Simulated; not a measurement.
CH$_{3}$FGeO$_{2}$, SMILES `[OH][Ge]1([F])[CH2][O]1`, relaxed with RKS PBE-D4/def2-SVP from a rough embedded geometry. The force threshold is 0.03 eV/Å; the program also tests the step.

Charge 0, multiplicity 1.

Start:

```xyz
8

O    -1.061   -1.696    0.247
Ge   -0.751    0.004    0.292
F    -2.157    1.001    0.239
C     0.962    0.708   -0.152
O     0.264    0.438   -1.210
H    -0.205   -2.172    0.563
H     1.141    1.771    0.054
H     1.807   -0.053   -0.033
```

How much energy does the relaxation release, and in how many steps? (An estimate is asked.)

Computed: 61.94 kJ/mol, in 20 steps, 4 of them rejected.

Which bonds change most? (Estimate.)

The program gave: C4–O5 from 1.296 to 1.465 Å; O1–H6 from 1.029 to 0.979 Å; O1–Ge2 from 1.728 to 1.774 Å; C4–H8 from 1.143 to 1.110 Å.

Give the relaxed structure. (Best estimate.)

The program gave:
```xyz
8

O    -1.075   -1.697    0.680
Ge   -0.635   -0.021    0.297
F    -2.124    0.887    0.325
C     1.041    0.779   -0.120
O     0.343    0.153   -1.245
H    -0.648   -2.281    0.021
H     1.109    1.886   -0.152
H     1.990    0.295    0.192
```
